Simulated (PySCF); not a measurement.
All numbers come from PySCF, PBE0, basis Br def2-TZVP, O def2-TZVP, F def2-TZVP (no relativity, density fitting). Open shells, if any, are unrestricted.

**Question.** What shape and geometry does isolated singlet BrOF take (every ligand bound to Br)?

**Answer.** Counting electrons, bromine keeps 4 of its valence electrons outside its bonds, so the VSEPR class is AX2E2 and the expected shape is bent; with unlike ligands the computed point group is Cs. The lowest minimum found is a singlet of Cs symmetry with Br–F 1.793 Å, Br–O 1.632 Å; F–Br–O 107.6°. Its harmonic wavenumbers are 261 (a'), 598 (a'), 934 (a') cm⁻¹ and its dipole moment is 2.65 D.

Other isomers or separated fragments may lie lower.

Run time: the PySCF run behind this (3 atoms in its input) needed 17 s on 4 threads (processor not recorded).
